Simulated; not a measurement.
Compare A (`CC1=N[SiH2][SiH2]1`) with its isomer B (`N=C=C[SiH2][SiH3]`).

Computed with an electronic-structure code on PBE0-D4/def2-TZVP structures; ΔE is electronic, products minus reactants. CCSD(T)/CBS adds triple-zeta CCSD(T) − MP2 to the extrapolated MP2 energy (def2 sets, frozen cores). DFT in def2-TZVPP. B3LYP here is the variant with VWN-RPA as its local correlation; programs differ in this. One conformer a species, not always the lowest.

A:

```xyz
12

C    -1.616   -1.038   -0.509
C    -0.473   -0.244    0.022
N    -0.446    0.194    1.233
Si    1.108    1.060    1.351
Si    1.153    0.319   -0.850
H    -1.265   -2.015   -0.857
H    -2.381   -1.175    0.257
H    -2.051   -0.536   -1.379
H     0.935    2.504    1.661
H     2.016    0.467    2.369
H     0.969    1.248   -2.002
H     2.052   -0.784   -1.297
```

B:

```xyz
12

N    -2.6635   -1.7395    0.5167
C    -1.5893   -1.2498    0.8036
C    -0.3967   -0.7457    0.9835
Si    0.0645    0.8974    0.2607
Si    1.7963    0.6536   -1.2972
H    -3.4441   -1.5706    1.1445
H     0.3171   -1.3295    1.5562
H    -1.1419    1.4718   -0.3932
H     0.5086    1.8305    1.3349
H     1.3487   -0.1854   -2.4411
H     2.9632   -0.0104   -0.6529
H     2.2371    1.9778   -1.8158
```

**Question.** Which isomer does CCSD(T)/CBS put lower? Give the gap. (Best estimate.)

**Answer.** The calculation gave: A, by 15.0 kcal/mol.

**Question.** Give E(B) − E(A) in kcal/mol with HF/def2-TZVPP, CCSD(T)/def2-TZVPP, B2PLYP, ωB97M-V, B3LYP, B3LYP-D4, PBE-D4. (An estimate is asked.)

**Answer.** Computed: HF/def2-TZVPP 10.0, CCSD(T)/def2-TZVPP 14.1, B2PLYP 11.1, ωB97M-V 13.9, B3LYP 8.5, B3LYP-D4 9.8, PBE-D4 11.2. None reverses the order clearly.

Largest T1 diagnostic: 0.015.

In def2-TZVPP, CCSD(T) changes the Hartree–Fock value by +4.0 kcal/mol (the triples alone add +0.3 kcal/mol) and MP2 changes it by +5.1 kcal/mol. The D4 term adds +1.3 kcal/mol with B3LYP and +0.6 kcal/mol with PBE0; it sums over pairs of atoms, weighted by their polarisabilities, and B3LYP, whose exchange is more repulsive, gets the larger term.

Wall-clock times of runs on species here (12 atoms): PBE-D4/def2-TZVPP single point (2 runs), 1.6 s each; PBE0-D4/def2-TZVPP single point (2 runs), 1.9 to 2 s each; B97M-V/def2-TZVPP single point, 4.3 s; wB97M-V/def2-TZVPP single point (2 runs), 6.5 s each; CCSD(T)/def2-TZVPP single point (2 runs), 42 to 46 s each; PBE0-D4/def2-TZVP vibrational analysis, 99 s. They ran on 4 threads of Intel Xeon 6975P-C. The hosts were shared, and the program was a development build.
